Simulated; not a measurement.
## Molecular dynamics of C₂H₉BS

The input (input.yaml):

```yaml
crystal:
  periodic: [false, false, false]
  atoms:
    - { symbol: B, position_ang: [0.059666, -0.019753, -0.24362] }
    - { symbol: S, position_ang: [1.866285, 0.822497, 0.450121] }
    - { symbol: C, position_ang: [-1.177204, 0.788506, 0.335342] }
    - { symbol: C, position_ang: [0.22954, -1.589487, -0.068825] }
    - { symbol: H, position_ang: [1.131338, 0.664493, -0.937182] }
    - { symbol: H, position_ang: [0.222192, 0.281384, -1.499852] }
    - { symbol: H, position_ang: [1.420818, 2.09234, 0.570746] }
    - { symbol: H, position_ang: [-1.148242, 1.868929, 0.12308] }
    - { symbol: H, position_ang: [-2.114222, 0.399149, -0.097871] }
    - { symbol: H, position_ang: [-1.247832, 0.661488, 1.428149] }
    - { symbol: H, position_ang: [0.189761, -1.8659, 0.997434] }
    - { symbol: H, position_ang: [-0.599602, -2.112222, -0.574189] }
    - { symbol: H, position_ang: [1.167501, -1.991425, -0.483135] }
basis:
  gaussian: { orbitals: def2-SVP }
hamiltonian:
  xc: pbe0
  dispersion: d4
md:
  timestep: 0.5
  n_steps: 200
  ensemble: nve
  temperature: 300.0
  initial_velocities: maxwell_boltzmann
  seed: 2605
```

Launched with:

```bash
$ dft run input.yaml --threads 2 --pin off --max-ram 3072MiB --backend cpu --events-out ev --progress --plain --runs-dir out
```

It starts at the highest image of a converged band, a first-order saddle point between two minima.

Output, in part (step lines, the closing report, with atoms numbered from 0):

```
md step     0: t =     0.00 fs  T =   300.0 K  F+E_penalty+E_count = -13719.25760861 eV  E_kin = 0.426558 eV  conserved = -13718.83105062 eV  (26 SCF iters)
[... lines left out ...]
Total energy: -13719.36932913 eV, -504.1775235230 hartree
Atom 0 at    -0.591211    -0.419901    -0.604600 Å, force    -0.006988    -0.029640     0.691781 eV/Å
Atom 1 at     2.240111     1.143984     0.462562 Å, force    -0.521066     0.579944     0.859911 eV/Å
Atom 2 at    -1.326351     0.641369     0.335044 Å, force     1.580462     0.114038    -0.236008 eV/Å
Atom 3 at    -0.062192    -1.808415    -0.054011 Å, force     0.213378     0.509949     0.049092 eV/Å
Atom 4 at     2.840532     0.594646     1.550197 Å, force    -0.085388     0.013298    -0.225544 eV/Å
Atom 5 at    -0.536869    -0.273539    -1.809600 Å, force    -0.083228     0.202173    -0.016189 eV/Å
Atom 6 at     1.443280     1.944962     1.280499 Å, force     0.582458    -0.610569    -0.703567 eV/Å
Atom 7 at    -1.216399     1.703655    -0.013792 Å, force    -0.058813    -0.672161     0.385002 eV/Å
Atom 8 at    -2.370797     0.398107     0.254056 Å, force    -1.171364    -0.178448    -0.078319 eV/Å
Atom 9 at    -1.042979     0.497862     1.406798 Å, force    -0.142369     0.327556    -0.533639 eV/Å
Atom 10 at     0.225620    -1.799904     1.016075 Å, force    -0.621677    -0.129210    -0.069627 eV/Å
Atom 11 at    -0.855731    -2.561944    -0.295211 Å, force     0.528054     0.131676     0.259466 eV/Å
Atom 12 at     0.878812    -2.077509    -0.559277 Å, force    -0.213458    -0.258607    -0.382360 eV/Å
Dipole moment:     0.038475     0.049396     0.366009 e Å
```

The steps, from the saved trajectory:

| time (fs) | T (K) | potential energy less start (eV) | conserved less start (meV/atom) |
| --- | --- | --- | --- |
| 0 | 300 | 0.000 | 0.00 |
| 3 | 163 | 0.197 | 0.17 |
| 6 | 145 | 0.221 | 0.07 |
| 9 | 120 | 0.257 | 0.17 |
| 12 | 226 | 0.106 | 0.05 |
| 15 | 191 | 0.156 | 0.12 |
| 18 | 178 | 0.174 | 0.11 |
| 21 | 203 | 0.140 | 0.10 |
| 24 | 275 | 0.038 | 0.11 |
| 27 | 325 | -0.035 | 0.07 |
| 30 | 299 | 0.003 | 0.15 |
| 33 | 360 | -0.085 | 0.08 |
| 36 | 416 | -0.163 | 0.09 |
| 39 | 438 | -0.195 | 0.09 |
| 42 | 434 | -0.189 | 0.10 |
| 45 | 428 | -0.181 | 0.12 |
| 48 | 445 | -0.205 | 0.06 |
| 51 | 374 | -0.104 | 0.14 |
| 54 | 354 | -0.076 | 0.08 |
| 57 | 325 | -0.034 | 0.12 |
| 60 | 350 | -0.070 | 0.09 |
| 63 | 346 | -0.064 | 0.10 |
| 66 | 323 | -0.031 | 0.12 |
| 69 | 330 | -0.041 | 0.07 |
| 72 | 298 | 0.005 | 0.14 |
| 75 | 333 | -0.046 | 0.07 |
| 78 | 304 | -0.004 | 0.14 |
| 81 | 333 | -0.047 | 0.07 |
| 84 | 310 | -0.013 | 0.13 |
| 87 | 342 | -0.058 | 0.09 |
| 90 | 344 | -0.061 | 0.11 |
| 93 | 357 | -0.079 | 0.10 |
| 96 | 360 | -0.084 | 0.10 |
| 99 | 371 | -0.099 | 0.12 |

The run went to its last step. The conserved energy stayed within 0.18 meV per atom of its start (net change 0.11 meV per atom), so the integration is sound. A run of 0.1 ps of so small a system gives no equilibrium averages. The orbitals stay closed-shell, which can raise the energy where a bond breaks towards radicals; this wasn't checked here.

Between its relaxed ends the band would form B1–H6, S2–H5 and break H5–H6. These pairs go: B1–H6 1.30 → 1.22 Å, S2–H5 1.58 → 1.36 Å, H5–H6 1.14 → 4.84 Å. In the last frame they stand as after the step (other bonds may differ from the relaxed reactants and products). Also parted: B1–S2 2.11 → 3.41 Å. It ends as C2H7B + H2S. Pairs count as bonded within 1.25 times the sum of covalent radii (0.12 Å more for H–H).

Last frame:

```xyz
13
Properties=species:S:1:pos:R:3
B -0.591 -0.420 -0.605
S 2.240 1.144 0.463
C -1.326 0.641 0.335
C -0.062 -1.808 -0.054
H 2.841 0.595 1.550
H -0.537 -0.274 -1.810
H 1.443 1.945 1.280
H -1.216 1.704 -0.014
H -2.371 0.398 0.254
H -1.043 0.498 1.407
H 0.226 -1.800 1.016
H -0.856 -2.562 -0.295
H 0.879 -2.078 -0.559
```

Time of the run: 5.2 min on 2 threads of Intel(R) Xeon(R) 6975P-C (Granite Rapids), with other jobs on the host, peak memory 0.24 GiB.
